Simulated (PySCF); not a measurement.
A spin–spin coupling run with PySCF 2.14.0 with density-fitted response routines (density fitting, non-relativistic, gas phase) on `FCCCC(F)F`, C4H7F3:

```
$ OMP_NUM_THREADS=1 python probes_run.py task.json out

{"job": {"kind": "j", "xc": "B3LYP", "basis": "pcJ-1"}, "charge": 0, "multiplicity": 1}
F      1.556310     0.944087     1.025843
C      1.670143    -0.223445     0.308759
C      0.591306    -0.323979    -0.761279
C     -0.814727    -0.530760    -0.195803
C     -1.402432     0.748247     0.383722
F     -1.639441     1.650741    -0.601204
F     -2.608989     0.488601     0.950219
H      1.599594    -1.040542     1.034158
H      2.667403    -0.210356    -0.141449
H      0.844354    -1.170399    -1.400534
H      0.606497     0.581834    -1.370257
H     -1.486094    -0.865973    -0.989377
H     -0.809793    -1.284427     0.593460
H     -0.774810     1.235898     1.141577
```

Hardware: 1 thread of an Intel Xeon Platinum 8488C, shared host. The job also computes field gradients.

Q: How large is the calculation?

A: 58 electrons, 259 basis functions and 916 auxiliary functions.

Q: How long does it take, and how much memory does it need?

A: 60 s of wall time, with 12 SCF cycles; peak memory 0.98 GiB. Times on a shared host scatter by some tens of per cent.
